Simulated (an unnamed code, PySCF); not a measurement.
B(H)(F)2(HOMe) (CH5BF2O), SMILES OC.FBF (of its parts, which are bonded in the computed structure), neutral, multiplicity 1. Atoms are numbered in the order given.

```xyz
10

B      0.6033    -0.6028     0.4729
H      1.7558    -0.9269     0.2697
F      0.3896     0.3762     1.3984
F     -0.3551    -1.5609     0.4452
C     -1.0370     0.8457    -1.1259
O      0.2691     0.2481    -1.0248
H     -1.1714     1.6203    -0.3570
H     -1.7505     0.0321    -0.9542
H     -1.1727     1.2595    -2.1349
H      0.9638     0.9127    -1.1473
```

Geometry: B3LYP-D3(BJ)/def2-SVP.

Two levels are set side by side: PBE-D3(BJ)/def2-SVP (unnamed code) and B3LYP-D3(BJ)/def2-SVP (unnamed code). Each level has its own optimised geometry; the coordinates shown are those of the second. Frequencies come from the Hessian of PySCF at each geometry. Differences are taken from unrounded values.

| quantity | B3LYP-D3(BJ) |
|---|---|
| mean bond length (Å) | 1.266 |
| bond B1–F3 (Å) | 1.364 |
| bond B1–F4 (Å) | 1.355 |
| bond B1–O6 (Å) | 1.755 |
| bond C5–O6 (Å) | 1.440 |
| bond B1–H2 (Å) | 1.214 |
| bond C5–H7 (Å) | 1.100 |
| bond C5–H8 (Å) | 1.096 |
| bond C5–H9 (Å) | 1.099 |
| bond O6–H10 (Å) | 0.969 |
| highest harmonic wavenumber (cm⁻¹) | 3794 |
| mean harmonic wavenumber (cm⁻¹) | 1336 |
| zero-point energy (kcal/mol) | 45.84 |

### Question
What does PBE-D3(BJ) give, and how far is it from B3LYP-D3(BJ)? (The exact figures need the calculation; the answer reports its results.)

### Answer

```tsv
quantity	PBE-D3(BJ)	PBE-D3(BJ) minus B3LYP-D3(BJ)
mean bond length (Å)	1.274	0.008
bond B1–F3 (Å)	1.373	0.009
bond B1–F4 (Å)	1.364	0.008
bond B1–O6 (Å)	1.760	0.005
bond C5–O6 (Å)	1.446	0.006
bond B1–H2 (Å)	1.226	0.012
bond C5–H7 (Å)	1.108	0.008
bond C5–H8 (Å)	1.104	0.008
bond C5–H9 (Å)	1.107	0.008
bond O6–H10 (Å)	0.978	0.009
highest harmonic wavenumber (cm⁻¹)	3680	-114
mean harmonic wavenumber (cm⁻¹)	1300	-36
zero-point energy (kcal/mol)	44.61	-1.22
```

GGA bonds tend to be longer and softer than those of functionals with exact exchange. Differences between two approximate levels are no errors against the true value.
